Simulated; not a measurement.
**Four-centre ligand exchange**

Start structure (GaH5SO, singlet), relaxed at PBE0-D4/def2-TZVP:

Ga1  (-0.665, -0.723, 0.320)
O2  (-1.369, 0.828, -0.325)
H3  (-0.480, -1.830, -0.769)
H4  (-0.751, -0.935, 1.872)
H5  (1.134, 1.296, -0.518)
S6  (1.804, 0.311, 0.109)
H7  (-1.777, 1.362, 0.358)
H8  (2.104, -0.308, -1.045)
(Å)

The step: GaH₃O ([OH][GaH2]) + H₂S → GaH₃S ([SH][GaH2]) + H₂O (still joined by a long Ga–O bond); bonds formed: O2–H5; dative contacts that become bonds: Ga1–S6; bonds broken: H5–S6; bonds weakened to dative contacts: Ga1–O2. Basis: def2-TZVPP and def2-QZVPP; cores frozen in the correlated methods. Filled d shells of the heavier atoms are correlated. The def2 sets are not built for correlating such inner shells, so the correlated values are less sure here. Extrapolation: Hartree–Fock as exp(−7.88 √X), correlation as X^−2.97. Energies below are by CCSD(T) at an estimated basis limit (MP2 extrapolated from triple and quadruple zeta, plus CCSD(T) − MP2 in triple zeta).

(1) What are the electronic barrier and the energy of the step, from the start structure to the end structure? (An estimate is asked for; the value comes from the calculation.)

The T1 diagnostic stays at or below 0.014.

Results:

(1) By the calculation: Barrier 0.218 eV; step energy -0.606 eV (downhill); reverse barrier, their difference, 0.824 eV. Barrier and step energy count from the start structure, the reverse barrier from the end structure.

The saddle point: One imaginary mode of 540i cm⁻¹.
| pair | start (Å) | saddle (Å) | end (Å) |
| --- | --- | --- | --- |
| Ga1–S6 | 2.68 | 2.51 | 2.26 |
| O2–H5 | 2.55 | 1.48 | 0.97 |
| Ga1–O2 | 1.82 | 1.91 | 2.18 |
| H5–S6 | 1.35 | 1.48 | 2.60 |

Zero-point energy (harmonic, PBE0-D4): ZPE is 1.221 eV at the start and 1.185 eV at the saddle, so the barrier goes from 0.218 to 0.182 eV.

Labels in which every atom is bracketed show which atoms are joined, not bond orders.

For scale, one of the runs: CCSD(T)/def2-TZVPP, 191 basis functions, launched by `dft run in.yaml --threads 4 --pin off --events-out ev --progress --plain --max-ram 9574MiB`. The run took 56 s on 4 CPU threads of an Intel Xeon (shared host), with 2 GiB of host memory at its peak.
